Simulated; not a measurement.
Task: Md III, 99 electrons, occupied as [Xe] 4f14 5d10 5f13 6s1 6p6 7s1 (not the ground configuration). All-electron calculation, Dirac Kohn-Sham, LDA (Slater exchange, VWN5 correlation), spin-unpolarised, spherical densities, finite nucleus; open shells fill j = l - 1/2 first; Fermi nuclear charge, rms radius 5.89 fm (estimated from 0.836 A^(1/3) + 0.57 fm). Program: a radial shooting solver on a logarithmic mesh with Libxc functionals. Some entries of the table are withheld. Estimate them.

| orbital | occ. | eigenvalue (hartree) | r(max) (bohr) | <r> (bohr) |
|---|---|---|---|---|
| 1s1/2 | 2 | -5353.713 | 0.006785 | 0.01182 |
| 2s1/2 | 2 | -1037.905 | 0.04186 | 0.04868 |
| 2p1/2 | 2 | -1006.133 | 0.02891 | (1) |
| 2p3/2 | 4 | -780.0529 | 0.03910 | (2) |
| 3s1/2 | 2 | -270.0091 | 0.1189 | 0.1274 |
| 3p1/2 | 2 | -255.0284 | 0.1092 | 0.1189 |
| 3p3/2 | 4 | -201.6842 | 0.1292 | 0.1395 |
| 3d3/2 | 4 | -177.9845 | 0.09853 | 0.1196 |
| 3d5/2 | 6 | -167.8068 | 0.1037 | 0.1255 |
| 4s1/2 | 2 | -72.80907 | 0.2635 | 0.2747 |
| 4p1/2 | 2 | -65.77907 | 0.2583 | 0.2713 |
| 4p3/2 | 4 | -51.22500 | 0.2961 | 0.3106 |
| 4d3/2 | 4 | -40.09394 | 0.2825 | (3) |
| 4d5/2 | 6 | -37.52444 | 0.2928 | (4) |
| 4f5/2 | 6 | (5) | 0.2435 | 0.2971 |
| 4f7/2 | 8 | (6) | 0.2480 | 0.3024 |
| 5s1/2 | 2 | -17.35277 | 0.5343 | 0.5565 |
| 5p1/2 | 2 | -14.41479 | 0.5441 | (7) |
| 5p3/2 | 4 | -10.59052 | 0.6191 | (8) |
| 5d3/2 | 4 | -6.28600 | 0.6538 | 0.7139 |
| 5d5/2 | 6 | -5.72304 | 0.6773 | 0.7421 |
| 6s1/2 | 1 | -3.02029 | 1.118 | 1.222 |
| 6p1/2 | 2 | -2.13107 | 1.205 | 1.352 |
| 6p3/2 | 4 | -1.52600 | 1.421 | 1.617 |
| 5f5/2 | 6 | -1.00299 | 0.7965 | 1.035 |
| 5f7/2 | 7 | -0.92127 | 0.8138 | 1.070 |
| 7s1/2 | 1 | -0.66721 | 2.737 | 3.043 |

Result: 
(1) 2p1/2 <r> (bohr): 0.03878
(2) 2p3/2 <r> (bohr): 0.05032
(3) 4d3/2 <r> (bohr): 0.3038
(4) 4d5/2 <r> (bohr): 0.3150
(5) 4f5/2 eigenvalue (hartree): -22.83887
(6) 4f7/2 eigenvalue (hartree): -22.12068
(7) 5p1/2 <r> (bohr): 0.5721
(8) 5p3/2 <r> (bohr): 0.6547

Run time: the calculation behind this took 0.19 s (wall time) on one thread of Arm Neoverse V2. The host was shared with other jobs.
